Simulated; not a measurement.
`[CH3][Sb]([CH3])[OH]` + `O[CH2][GaH2]` → `[CH3][Sb]([OH])[GaH2]` + `CCO`  (formal exchange of groups at the Sb–C bond)

Program: an electronic-structure code. Geometries: PBE0-D4/def2-TZVP. ΔE: electronic, gas phase. CCSD(T)/CBS is the MP2 limit (def2-TZVPP, def2-QZVPP) plus CCSD(T) − MP2 in def2-TZVPP, frozen cores. Functionals use def2-TZVPP. def2 core potentials past Kr. For Ga, Sb outer-core shells are correlated without core-valence functions, which leaves a few kJ/mol of doubt a bond. Scalar relativity is left out up to krypton. Each species was taken in one conformer, which may not be the lowest.

`[CH3][Sb]([CH3])[OH]`:

Z-matrix (Å, degrees):
```
C
Sb 1 2.144
H 1 1.092 2 110.1
H 1 1.091 2 108.1 3 -119.8
H 1 1.090 2 110.3 3 120.4
C 2 2.144 1 93.7 3 64.2
O 2 1.980 1 93.5 3 158.0
H 6 1.091 2 108.1 1 55.5
H 6 1.090 2 110.3 1 175.3
H 6 1.092 2 110.1 1 -64.3
H 7 0.960 2 110.9 1 133.1
```

`O[CH2][GaH2]`:

Z-matrix (Å, degrees):
```
C
Ga 1 1.994
O 1 1.431 2 100.1
H 1 1.096 2 112.8 3 -118.5
H 1 1.096 2 112.7 3 118.4
H 2 1.572 1 119.9 3 -88.1
H 2 1.572 1 119.9 3 88.1
H 3 0.960 1 109.4 2 179.7
```

`[CH3][Sb]([OH])[GaH2]`:

Z-matrix (Å, degrees):
```
C
Sb 1 2.175
H 1 1.092 2 109.7
H 1 1.090 2 111.9 3 -121.8
H 1 1.090 2 107.4 3 118.4
O 2 1.983 1 97.2 3 168.4
Ga 2 2.641 1 91.1 3 71.3
H 6 0.961 2 112.4 1 -67.2
H 7 1.581 2 118.3 1 97.8
H 7 1.575 2 122.9 1 -80.7
```

`CCO`:

```xyz
9

C     0.817   -0.401   -0.070
C    -0.664   -0.111    0.037
O    -0.935    1.173    0.560
H     0.988   -1.419   -0.430
H     1.302   -0.292    0.902
H     1.302    0.283   -0.773
H    -1.138   -0.813    0.727
H    -1.148   -0.244   -0.941
H    -0.524    1.824   -0.014
```

```tsv
species	r2SCAN-D4 energy (Eh)
`[CH3][Sb]([CH3])[OH]`	-395.99423
`O[CH2][GaH2]`	-2041.12195
`[CH3][Sb]([OH])[GaH2]`	-2282.12560
`CCO`	-155.01475
```

(1) Work out ΔE.

Largest T1 diagnostic among the species: 0.014.

Results:

(1) ΔE = (-2282.12560) + (-155.01475) − (-395.99423) − (-2041.12195) = -0.02417 Eh = -0.66 eV. CCSD(T)/CBS gives -0.56 eV.

In def2-TZVPP, CCSD(T) changes the Hartree–Fock value by +0.12 eV (the triples alone add +0.01 eV) and MP2 changes it by +0.16 eV.

Wall-clock times of runs on species here (8 to 11 atoms): PBE0-D4/def2-TZVPP single point (4 runs), 1.9 to 3.2 s each; r2SCAN-D4/def2-TZVPP single point (4 runs), 2.7 to 4.9 s each; MP2/def2-QZVPP single point (4 runs), 13 to 26 s each; PBE0-D4/def2-TZVP relaxation (4 runs), 14 to 64 s each; PBE0-D4/def2-TZVP vibrational analysis (3 runs), 63 s to 2.4 min each; CCSD(T)/def2-TZVPP single point (4 runs), 30 s to 4.4 min each. They ran on 2 to 4 threads of Arm Neoverse V2 or Intel Xeon Platinum 8488C (where recorded). Some hosts were shared with other jobs. The program was a development build.
